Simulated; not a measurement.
Reactions of `C[BH][AlH][AlH2]`.

Isolated molecules relaxed with PBE0-D4/def2-TZVP; ΔE leaves out vibrations. CBS: MP2 limit from def2 TZ/QZ plus the TZ coupled-cluster correction, frozen cores. This one scheme is used for every species. DFT in def2-TZVPP. Elements past krypton have def2 core potentials. For Te outer-core shells are correlated without core-valence functions, which leaves a few kJ/mol of doubt a bond. Each species was taken in one conformer, which may not be the lowest. Close contacts that the SMILES don't draw, and that count in the energies: S···Al 2.49 Å in `O[SiH]([AlH2])S`; Al···F 2.01 Å in `FC[SiH2][NH][AlH2]`.

```json
{"reaction": "`C[BH][AlH][AlH2]` + `C[CH2][AlH2]` → `C[BH][AlH2]` + `C[CH2][AlH][AlH2]`", "CCSD(T)/CBS(def2) (eV)": "?"}
{"reaction": "`C[BH][AlH][AlH2]` + `C[SiH2]C` → `C[SiH](C)[AlH2]` + `C[BH][AlH2]`", "CCSD(T)/CBS(def2) (eV)": "0.19"}
{"reaction": "`C[BH][AlH][AlH2]` + `O[SiH](F)S` → `O[SiH]([AlH2])S` + `C[BH][AlH][F]`", "CCSD(T)/CBS(def2) (eV)": "-0.35"}
{"reaction": "`C[BH][AlH][AlH2]` + CH₃OH → `C[O][AlH2]` + `C[BH][AlH2]`", "CCSD(T)/CBS(def2) (eV)": "-1.35"}
{"reaction": "`C[BH][AlH][AlH2]` + `FBF` → `C[BH][AlH2]` + `F[B](F)[AlH2]`", "CCSD(T)/CBS(def2) (eV)": "0.44"}
{"reaction": "`C[BH][AlH][AlH2]` + `C[SiH2][SiH2]S` → `C[BH][AlH][SiH2]C` + `[AlH2][SiH2]S`", "CCSD(T)/CBS(def2) (eV)": "?"}
{"reaction": "`C[BH][AlH][AlH2]` + `CC[Te]C` → `CB[Te]C` + `C[CH2][AlH][AlH2]`", "CCSD(T)/CBS(def2) (eV)": "?"}
{"reaction": "`C[BH][AlH][AlH2]` + `N[SiH2]CF` → `FC[SiH2][NH][AlH2]` + `C[BH][AlH2]`", "CCSD(T)/CBS(def2) (eV)": "-1.30"}
{"reaction": "`C[BH][AlH][AlH2]` + `N[SiH]1C[SiH2]1` → `CB[SiH]1C[SiH2]1` + `[NH2][AlH][AlH2]`", "CCSD(T)/CBS(def2) (eV)": "-1.31"}
{"reaction": "`C[BH][AlH][AlH2]` + `CC[Si](F)(F)F` → `CB[Si](F)(F)F` + `C[CH2][AlH][AlH2]`", "CCSD(T)/CBS(def2) (eV)": "0.15"}
```

Q: Fill in the missing values. (An estimate is asked.)

A: the program gave: `C[BH][AlH][AlH2]` + `C[CH2][AlH2]` → `C[BH][AlH2]` + `C[CH2][AlH][AlH2]`: +0.06 eV; `C[BH][AlH][AlH2]` + `C[SiH2][SiH2]S` → `C[BH][AlH][SiH2]C` + `[AlH2][SiH2]S`: +0.05 eV; `C[BH][AlH][AlH2]` + `CC[Te]C` → `CB[Te]C` + `C[CH2][AlH][AlH2]`: -1.32 eV.

Largest T1 diagnostic: 0.014, for `F[B](F)[AlH2]`.

Wall-clock times of runs on species here (4 to 15 atoms): PBE0-D4/def2-TZVPP single point (25 runs), 0.6 to 6.5 s each; PBE0-D4/def2-TZVP relaxation (25 runs), 5.5 s to 2.1 min each; PBE0-D4/def2-TZVP vibrational analysis (21 runs), 14 s to 5.3 min each; CCSD(T)/def2-TZVPP single point (25 runs), 4.1 s to 22 min each. They ran on 2 to 4 threads of various AMD EPYC, Arm Neoverse and Intel Xeon processors (where recorded). Some hosts were shared with other jobs. The program was a development build.
